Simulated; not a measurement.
Neutral antimony, configuration [Kr] 4d9.5 5s2 5p3 6s0.5 (fractional occupations, a model configuration). All-electron calculation, Dirac Kohn-Sham, HCTH/407, spin-unpolarised, spherical densities, point nucleus; open shells fill j = l - 1/2 first. Program: a radial shooting solver on a logarithmic mesh with Libxc functionals.

Radial electron density D(r) = 4 pi r^2 rho(r):

r (bohr)  D(r) (e/bohr)
0.002251          6.744
0.002642          8.722
0.003125          11.34
0.003668          14.44
0.004339          18.42
0.005132          23.21
0.006023          28.53
0.007124          34.85
0.008361          41.38
0.00989           48.44
0.01161           54.89
0.01373           60.72
0.01611           64.73
0.01906           66.72
0.02255           66.23
0.02646           63.81
0.0313            60.42
0.03673           58.09
0.04345           58.56
0.05099           62.86
0.06031           70.81
0.07078           79.06
0.08372           84.30
0.09904           82.70
0.1162            74.96
0.1375            64.83
0.1613            59.33
0.1909            61.33
0.224             67.48
0.2649            70.00
0.3109            62.61
0.3678            46.26
0.4351            30.08
0.5106            22.37
0.604             22.58
0.7088            24.88
0.8384            23.81
0.9839            18.85
1.164             12.46
1.366             7.781
1.616             5.014
1.911             3.663
2.243             2.828
2.653             2.002
3.114             1.263
3.683            0.6784
4.322            0.3540
5.113            0.1904
6                0.1217
7.098           0.08413
8.396           0.05776
9.853           0.03752
11.66           0.01988
13.68          0.006783
16.18          0.001353
18.99         0.0002053

D(r) has 4 maxima, at r = 0.0200, 0.0878, 0.257, 0.744 bohr, and minima at 0.0392, 0.168, 0.549 bohr, inside which lie 2.03, 11.19, 29.01 electrons.

The run behind this took 0.22 s of wall time on one thread (processor not recorded).
